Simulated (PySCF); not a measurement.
# Substituent effects on chemical shifts

Parent skeleton `[CH3:1][CH2:2][CH2:3][SiH2:4][SiH2:5][SiH2:6][F:7]`; one hydrogen on atom 2 is replaced by X. Hydrogens on one atom are averaged.

- GFN2-xTB structure
- NMR shieldings at PBE0/pcSseg-1/GIAO
- run in PySCF 2.14.0 with density-fitted response routines
- averaged over atoms made equivalent by symmetry, fast rotation or ring inversion, no relativistic terms, one computed conformer, no solvent model

δ = σ(ref) − σ, references computed at the same level: ¹³C, ²⁹Si, ¹H vs TMS; CFCl3 for ¹⁹F.

Parent (X = H): C1 17.8, C2 23.6, C3 14.3, Si4 -72.2, Si5 -135.5, Si6 13.5, F7 -261.1, H(C1) 0.99, H(C2) 1.69 ppm. Effects are Δδ = δ(X) − δ(H), positive for deshielding.

Q: Give Δδ (ppm) for X = CH3, SH, ethynyl, CN, NH2, Cl, OH, F.

A: 
```
      X                            SMILES     C1     C2     C3   Si4    Si5    Si6     F7  H(C1)  H(C2)
    CH3         CC(C)C[SiH2][SiH2][SiH2]F   +9.7   +8.1   +9.3  -0.6   +2.8   +4.2   -0.4  +0.07  -0.17
     SH     C[C@H](S)C[SiH2][SiH2][SiH2]F  +16.8  +20.3  +14.3  -1.4   +1.6   +4.5   +2.5  +0.57  +0.85
ethynyl   C#C[C@H](C)C[SiH2][SiH2][SiH2]F  +11.3   +4.6   +7.4  +1.1   +2.5   +4.0   -1.0  +0.42  +0.78
     CN  C[C@@H](C#N)C[SiH2][SiH2][SiH2]F   +8.5   +1.6   +6.2  -0.2   +7.7   +0.7   +2.0  +0.51  +0.69
    NH2     C[C@H](N)C[SiH2][SiH2][SiH2]F  +15.2  +25.4   +6.6  -1.2   -2.2   +3.8   +1.3  +0.25  +0.95
     Cl   C[C@@H](Cl)C[SiH2][SiH2][SiH2]F  +14.1  +43.6  +10.9  -0.2  +12.8   +7.9   -1.3  +0.67  +2.54
     OH    C[C@@H](O)C[SiH2][SiH2][SiH2]F  +11.1  +50.0   +5.9  -6.9  +12.2  -26.5  +39.6  +0.24  +2.34
      F     C[C@H](F)C[SiH2][SiH2][SiH2]F   +9.2  +72.1   +8.7  -2.8   +8.8   +6.9   +1.4  +0.55  +3.26
```

Q: Which position responds most, and to which substituents?

A: C2: from +1.6 ppm with CN to +72.1 ppm with F.

Unscaled 19F shifts against computed CFCl3 carry errors that often reach 10 to 50 ppm.

Cost: 9 timed runs behind this (PBE0/pcSseg-1 NMR shielding; inputs of 20 to 23 atoms) needed 51 s to 2 min of wall time each (median 81 s), on one thread of Arm Neoverse N1 or Arm Neoverse V2. The hosts were shared with other jobs, which can slow a run.
